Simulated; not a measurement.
Neutral hassium, 108 electrons, occupied as [Rn] 5f14 6d5 7s2 7p1 (not the ground configuration). Calculated with a radial shooting solver on a logarithmic mesh with Libxc functionals: scalar-relativistic Kohn-Sham, LDA (Slater exchange, Perdew-Wang correlation), spin-polarised, spherical densities, finite nucleus; open shells are filled with parallel spins first (spin-orbit coupling, left out, can overturn this in heavy ions); Fermi nuclear charge, rms radius 5.97 fm (estimated from 0.836 A^(1/3) + 0.57 fm).

Radial electron density D(r) = 4 pi r^2 rho(r):

```
   r/bohr * D(r) (the largest magnitude, 223, reaches the edge; | marks zero)
 0.001757 |                      *
 0.002078 |                         *
 0.002439 |                             *
 0.002885 |                                *
 0.003413 |                                   *
 0.004037 |                                      *
 0.004738 |                                       *
 0.005604 |                                        *
  0.00663 |                                        *
 0.007842 |                                       *
 0.009203 |                                     *
  0.01089 |                                   *
  0.01288 |                                  *
  0.01523 |                                   *
  0.01788 |                                      *
  0.02115 |                                           *
  0.02502 |                                                 *
  0.02959 |                                                     *
  0.03473 |                                                      *
  0.04108 |                                                   *
   0.0486 |                                              *
  0.05749 |                                           *
  0.06746 |                                             *
   0.0798 |                                                  *
   0.0944 |                                                      *
   0.1117 |                                                  *
    0.131 |                                          *
    0.155 |                                    *
   0.1834 |                                     *
   0.2169 |                                         *
   0.2546 |                                       *
   0.3011 |                             *
   0.3562 |                   *
   0.4214 |               *
   0.4945 |                *
    0.585 |               *
    0.692 |            *
   0.8186 |         *
   0.9606 |      *
    1.136 |    *
    1.344 |  *
     1.59 | *
    1.866 |*
    2.207 |*
    2.611 |*
    3.089 *
    3.625 *
    4.288 *
    5.072 *
        6 *
    7.041 *
    8.329 *
    9.853 *
    11.66 *
    13.68 *
```

D(r) has 5 maxima, at r = 0.00588, 0.0331, 0.0952, 0.226, 0.519 bohr, and minima at 0.0131, 0.0584, 0.164, 0.439 bohr, inside which lie 1.78, 10.54, 30.36, 63.01 electrons.

Cost: the run behind this needed 0.52 s (wall time) on one thread (processor not recorded).
